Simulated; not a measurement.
Consider the redistribution: `C[SiH2]CB(F)F` + `[CH3][Al]([CH3])[Cl]` → `C[SiH2][Al]([CH3])[Cl]` + `CCB(F)F`.

Gas-phase electronic energies from the program, PBE0-D4/def2-TZVP geometries. CCSD(T)/CBS is the MP2 limit (def2-TZVPP, def2-QZVPP) plus CCSD(T) − MP2 in def2-TZVPP, frozen cores. DFT in def2-TZVPP. Each species was taken in one conformer, which may not be the lowest.

`C[SiH2]CB(F)F`:

```xyz
13

C    -1.285   -0.464   -1.213
Si    0.148    0.670   -0.828
C     1.201   -0.017    0.585
B     0.393   -0.163    1.891
F     0.339    0.796    2.802
F    -0.331   -1.244    2.151
H    -1.884   -0.065   -2.035
H    -1.938   -0.583   -0.345
H    -0.930   -1.455   -1.504
H    -0.351    2.019   -0.444
H     1.021    0.825   -2.024
H     2.043    0.667    0.717
H     1.574   -0.987    0.246
```

`[CH3][Al]([CH3])[Cl]`:

Cartesian coordinates in Å:
```
C 0.146 1.720 0.335
Al -0.256 0.037 -0.548
C 0.090 -1.733 0.172
Cl -1.147 0.116 -2.463
H -0.150 2.586 -0.261
H -0.365 1.782 1.302
H 1.218 1.801 0.544
H -0.838 -2.308 0.248
H 0.550 -1.701 1.162
H 0.751 -2.299 -0.492
```

`C[SiH2][Al]([CH3])[Cl]`:

Cartesian coordinates in Å:
```
C 1.588 -0.218 -1.479
Si 1.288 0.876 0.025
Al -0.840 0.429 1.159
C -2.174 -0.885 0.635
Cl -1.235 1.601 2.875
H 0.802 -0.082 -2.224
H 1.604 -1.274 -1.197
H 2.545 0.022 -1.948
H 1.322 2.310 -0.392
H 2.406 0.698 0.999
H -3.053 -0.869 1.283
H -1.750 -1.895 0.661
H -2.503 -0.713 -0.395
```

`CCB(F)F`:

Z-matrix (Å, degrees):
```
C
C 1 1.523
H 1 1.092 2 111.4
H 1 1.092 2 111.4 3 120.3
H 1 1.092 2 111.3 3 -119.4
B 2 1.558 1 115.9 3 59.9
H 2 1.098 1 111.0 3 -62.7
H 2 1.098 1 110.9 3 -177.7
F 6 1.324 2 121.4 1 -179.3
F 6 1.323 2 122.8 1 0.8
```

```tsv
level	ΔE (eV)
r2SCAN	0.68
MP2/def2-TZVPP	0.75
SCS-MP2/def2-TZVPP	0.69
CCSD/def2-TZVPP	0.64
HF/def2-QZVPP	0.62
HF/CBS(def2)	0.62
MP2/CBS(def2)	0.77
CCSD/CBS(def2)	0.66
```

Task: What does CCSD(T)/CBS give? (An estimate is asked.)

Result: The calculation gave: +0.66 eV. The listed levels differ from it by 0.02, 0.09, 0.03, -0.02, -0.04, -0.04, 0.11, 0.00 eV.

Largest T1 diagnostic among the species: 0.012.

CCSD(T)/CBS has its own doubt, a few kJ/mol and more with outer-core shells, so smaller differences from it don't rank the levels.

Wall-clock times of runs on species here (10 to 13 atoms): PBE0-D4/def2-TZVPP single point (4 runs), 1.9 to 5 s each on 2 to 4 threads, plus one NVIDIA H100 GPU for one of the runs; MP2/def2-QZVPP single point (4 runs), 3.2 to 32 s each on 2 to 4 threads, plus one NVIDIA H100 GPU for one of the runs; CCSD(T)/def2-TZVPP single point (4 runs), 7.5 s to 2 min each on 2 to 4 threads, plus one NVIDIA H100 GPU for one of the runs; PBE0-D4/def2-TZVP vibrational analysis (2 runs), 1.7 to 3.2 min each on 2 to 4 threads. They ran on various AMD EPYC and Arm Neoverse processors (where recorded). Some hosts and some GPUs were shared with other jobs. The program was a development build.
